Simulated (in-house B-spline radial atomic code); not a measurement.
**RPA and G0W0 on PBEsol: Lr2+**

Configuration [Rn] 5f14 7s1, highest spin, mean-field start PBEsol. Computed with a B-spline radial code for spherical atoms: all electrons, scalar-relativistic (spin-free one-electron X2C), finite nucleus, each spin shell either full or empty, empty states to l = 9 with an (l + 1/2)⁻⁴ tail; G0W0 by contour deformation at full frequency.

Without the two-electron picture change, the correlation of inner shells comes somewhat too large for so heavy an element.

RPA overbinds a lone outer s electron by self-correlation, and G0W0 tends to as well.

Command:
```bash
python run_gw.py task.json out
```
Settings (radii: box in bohr, nucleus in fm):
```
Z                        103
electrons                101
configuration            [Rn] 5f14 7s1
hamiltonian              x2c
method                   pbesol
lmax                     9
rms_radius               5.94651
spin_polarised           True
box_radius               17.55
intervals                68
ion_configuration        [Rn] 5f14
```

Run time, properties included: 34 s on 1 thread of Arm Neoverse N1, on a shared host.

Energies (hartree):

```json
{"term": "mean-field total", "value": "-37545.31922"}
{"term": "Hartree-Fock functional on these orbitals", "value": "-37542.80168"}
{"term": "direct second order", "value": "-11.578"}
{"term": "second-order exchange", "value": "2.7709"}
{"term": "SOSEX correction", "value": "2.5694"}
```

Question: What is the RPA correlation energy, and what remains with SOSEX?

Answer: RPA gives -9.9173 hartree (-2.67 eV per electron); RPA + SOSEX gives -7.3479, and the second-order doubles -8.8071 hartree (no singles). RPA lacks exchange-type terms and so overcorrelates at short range.

Quasi-particle levels (eV):

```tsv
level	occupied	mean field	Σx - vxc	Σc	QP weight	G0W0
7s up	yes	-18.587	-2.12	?	?	?
7s down	no	-17.486	5.09	-2.54	0.815	-14.933
```

G0W0 = mean field + (Σx - vxc) + Σc, with Σc (partial-wave tail included) taken at the quasi-particle energy. Only the outer levels were computed. Levels of low weight are left out.

Question: Where does G0W0 put 7s up?

Answer: At -22.271 eV, with Σc = -1.57 eV and a quasi-particle weight of 0.939. The tabulated removal energy is 21.8 ± 0.04 eV (NIST, tabulated theory); the calculation leaves out spin-orbit coupling, Breit and QED terms, and what these don't explain is the method's own error.

Question: What does it cost to remove one electron (to [Rn] 5f14) by differences of total energies, each species on its own start (correlation terms add to the Hartree-Fock functional)?

Answer: PBEsol 21.896 eV, Hartree-Fock functional 20.422 eV, + RPA 22.165 eV, + RPA + SOSEX 21.560 eV, + second order 22.980 eV. Tabulated: 21.8 ± 0.04 eV (NIST, tabulated theory); the calculation leaves out spin-orbit coupling, Breit and QED terms, and what these don't explain is the method's own error.
